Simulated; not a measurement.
Reaction (formal exchange of groups at a C–C bond): `BC[CH2][ZnH]` + `C/C=C\F` → `BC/C(C)=C\F` + `[CH3][ZnH]`

Gas-phase electronic energies from the program, PBE0-D4/def2-TZVP geometries. CCSD(T)/CBS is the MP2 limit (def2-TZVPP, def2-QZVPP) plus CCSD(T) − MP2 in def2-TZVPP, frozen cores. Double bonds are as drawn, so ΔE can hold a change between cis and trans. DFT in def2-TZVPP. B3LYP here is the variant with VWN-RPA as its local correlation; programs differ in this. Scalar relativity is left out up to krypton. One conformer a species, not always the lowest.

`BC[CH2][ZnH]`:

```xyz
11

B     0.486   -1.340    0.702
C    -0.721   -0.425    0.413
C    -0.469    1.018   -0.027
Zn    0.936    1.216   -1.378
H     0.384   -2.333    1.364
H     1.551   -1.115    0.182
H    -1.144   -1.013   -0.434
H    -1.503   -0.504    1.180
H    -1.391    1.490   -0.384
H    -0.157    1.611    0.842
H     2.027    1.396   -2.459
```

`C/C=C\F`:

Z-matrix (Å, degrees):
```
C
C 1 1.489
H 1 1.094 2 110.9
H 1 1.094 2 110.9 3 118.6
H 1 1.090 2 111.5 3 -120.7
C 2 1.320 1 125.7 3 120.9
H 2 1.085 1 118.7 3 -59.1
F 6 1.342 2 122.5 1 -0.0
H 6 1.083 2 125.4 1 180.0
```

`BC/C(C)=C\F`:

Cartesian coordinates in Å:
```
B -1.408 0.791 0.101
C -0.921 -0.277 -0.935
C 0.367 -0.136 -0.177
C 0.719 -1.159 0.855
C 1.152 0.938 -0.332
F 0.962 1.839 -1.294
H -1.730 0.454 1.204
H -1.433 1.944 -0.205
H -0.854 0.056 -1.968
H -1.311 -1.289 -0.853
H -0.141 -1.377 1.492
H 1.013 -2.092 0.365
H 1.544 -0.832 1.492
H 2.041 1.139 0.255
```

`[CH3][ZnH]`:

```xyz
6

C     0.564    0.035   -0.426
Zn   -0.983   -0.060    0.742
H     0.414    0.772   -1.219
H     1.461    0.320    0.131
H     0.758   -0.931   -0.900
H    -2.214   -0.136    1.672
```

| level | ΔE (kJ/mol) | difference from CCSD(T)/CBS |
| --- | --- | --- |
| PBE-D4 | -41.9 | -7.5 |
| r2SCAN-D4 | -42.3 | -7.9 |
| PBE0-D4 | -39.2 | -4.8 |
| B3LYP-D4 | -30.2 | 4.2 |
| ωB97X-V | -32.9 | 1.5 |
| ωB97M-V | -36.1 | -1.7 |
| B2PLYP | -31.8 | 2.6 |
| PBE | -38.8 | -4.4 |
| r2SCAN | -41.4 | -7.0 |
| PBE0 | -36.6 | -2.2 |
| B3LYP | -25.5 | 8.9 |
| HF/def2-TZVPP | -8.2 | 26.2 |
| MP2/def2-TZVPP | -45.4 | -11.0 |
| SCS-MP2/def2-TZVPP | -35.5 | -1.1 |
| CCSD/def2-TZVPP | -29.7 | 4.7 |
| CCSD(T)/def2-TZVPP | -35.6 | -1.2 |
| HF/def2-QZVPP | -8.2 | 26.2 |
| MP2/def2-QZVPP | -44.8 | -10.4 |
| SCS-MP2/def2-QZVPP | -34.7 | -0.3 |
| HF/CBS(def2) | -8.2 | 26.2 |
| MP2/CBS(def2) | -44.3 | -9.9 |
| CCSD/CBS(def2) | -28.6 | 5.8 |
| CCSD(T)/CBS | -34.4 | 0 |

Largest T1 diagnostic among the species: 0.014.

In def2-TZVPP, CCSD(T) changes the Hartree–Fock value by −27.3 kJ/mol (the triples alone add −5.8 kJ/mol) and MP2 changes it by −37.2 kJ/mol. The D4 term adds −4.7 kJ/mol with B3LYP and −2.6 kJ/mol with PBE0; it sums over pairs of atoms, weighted by their polarisabilities, and B3LYP, whose exchange is more repulsive, gets the larger term.

CCSD(T)/CBS has its own doubt, a few kJ/mol, so smaller differences from it don't rank the levels.

Wall-clock times of runs on species here (6 to 14 atoms): PBE-D4/def2-TZVPP single point (4 runs), 0.9 to 3.3 s each on 2 to 4 threads; B97M-V/def2-TZVPP single point, 3.1 s on 4 threads; r2SCAN-D4/def2-TZVPP single point (4 runs), 1.9 to 6 s each on 2 to 4 threads; wB97M-V/def2-TZVPP single point (4 runs), 3.4 to 14 s each on 2 to 4 threads; PBE0-D4/def2-TZVP relaxation (4 runs), 3.7 to 54 s each on 2 to 4 threads; CCSD(T)/def2-TZVPP single point (2 runs), 70 s to 17 min each on 2 to 4 threads. They ran on AMD EPYC 7B13 or Arm Neoverse V2 (where recorded). Some hosts were shared, so the times are rough. The program was a development build.
